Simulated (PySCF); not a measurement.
These 5 structures share the formula C4H8OSi. Method: PBE0-D3(BJ)/def2-SVP geometry optimisation, gas phase in PySCF. Energies are electronic, without zero-point or thermal terms, for one conformer each. No frequencies were run at this level. Point groups hold within 0.08 Å.

Problem. Order them by energy at this level, lowest first, and give relative energies in kJ/mol.
A. `[CH2:1]=[CH:2][C:3](=[CH2:4])[O:5][SiH3:6]` with C1–C2–C3–C4 180°, C2–C3–O5–Si6 179°
B. `[SiH3:1][O:2][CH:3]=[C:4]1[CH2:5][CH2:6]1` with Si1–O2–C3–C4 179°
C. `O=C1CC[C@@H]1[SiH3]`
D. `[CH2:1]=[C:2]1[CH2:3][C@@H:4]1[O:5][SiH3:6]` with C3–C4–O5–Si6 81°
E. `[CH3:1][C:2](=[O:3])[SiH:4]1[CH2:5][CH2:6]1` with C1–C2–Si4–C5 -27°

Solution. A (0.0), C (11.5), E (59.5), B (73.5), D (91.4).

As drawn, the highest has a three-membered ring, which the lowest lacks.

```json
{"SMILES": "C=CC(=C)O[SiH3]", "E (Eh)": "-521.28718", "E rel (kJ/mol)": "0.0", "dipole (D)": "0.48", "point group": "Cs", "A, B, C (MHz)": "5426, 1835, 1394"}
{"SMILES": "O=C1CC[C@@H]1[SiH3]", "E (Eh)": "-521.28279", "E rel (kJ/mol)": "11.5", "dipole (D)": "2.70", "point group": "C1", "A, B, C (MHz)": "4254, 2331, 1710"}
{"SMILES": "CC(=O)[SiH]1CC1", "E (Eh)": "-521.26451", "E rel (kJ/mol)": "59.5", "dipole (D)": "2.59", "point group": "near Cs", "A, B, C (MHz)": "5424, 1896, 1601"}
{"SMILES": "[SiH3]OC=C1CC1", "E (Eh)": "-521.25920", "E rel (kJ/mol)": "73.5", "dipole (D)": "0.76", "point group": "–", "A, B, C (MHz)": "13383, 1135, 1075"}
{"SMILES": "C=C1C[C@@H]1O[SiH3]", "E (Eh)": "-521.25235", "E rel (kJ/mol)": "91.4", "dipole (D)": "1.03", "point group": "C1", "A, B, C (MHz)": "8686, 1451, 1325"}
```

Problem. As an exercise, what shares would exp(−E/RT) give at 500 K from these electronic energies alone (no entropy, no degeneracies)?

Solution. RT = 4.157 kJ/mol: C=CC(=C)O[SiH3] 94.1 %, O=C1CC[C@@H]1[SiH3] 5.9 %, CC(=O)[SiH]1CC1 under 0.1 %, [SiH3]OC=C1CC1 under 0.1 %, C=C1C[C@@H]1O[SiH3] under 0.1 %.

Time and hardware: 5 timed runs behind this (PBE0-D3(BJ)/def2-SVP geometry optimisation; inputs of 14 atoms) took 43 s to 2 min of wall time each (median 68 s), on one thread of various Arm Neoverse processors. The hosts were shared, so the times are rough.
